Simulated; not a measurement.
All-electron atom: I V in [Kr] 4d10 5s2 5p1. Method: scalar-relativistic Kohn-Sham, PBEsol, spin-polarised, spherical densities, point nucleus; open shells are filled with parallel spins first (spin-orbit coupling, left out, can overturn this in heavy ions); computed with a radial shooting solver on a logarithmic mesh with Libxc functionals.

Unscreened Slater integrals over Kohn-Sham orbitals (eV). They are taken over the spin-up orbitals.

integral,value
"F0(5p,5p)",12.078
"F2(5p,5p)",6.6122
"F0(5p,5s)",12.791
"G1(5p,5s)",8.6420
"F0(5p,4d)",14.897
"F2(5p,4d)",4.4718
"G1(5p,4d)",1.4384
"G3(5p,4d)",1.3559
"F0(5p,4p)",15.163
"F2(5p,4p)",3.9029
"G0(5p,4p)",0.79311
"G2(5p,4p)",1.0250
"F0(5s,5s)",13.704
"F0(5s,4d)",16.584
"G2(5s,4d)",2.1473
"F0(5s,4p)",16.933
"G1(5s,4p)",1.2839
"F0(4d,4d)",26.868
"F2(4d,4d)",13.616
"F4(4d,4d)",9.0410
"F0(4d,4p)",28.679
"F2(4d,4p)",14.591
"G1(4d,4p)",18.572
"G3(4d,4p)",11.513
"F0(4p,4p)",30.921
"F2(4p,4p)",16.231

Derived for the open shells (J is the average intra-shell exchange parameter used in DFT+U). 5p: J = F2/5 = 1.322 eV.

Cost: the calculation behind this needed 0.2 s (wall time) on one thread (processor not recorded).
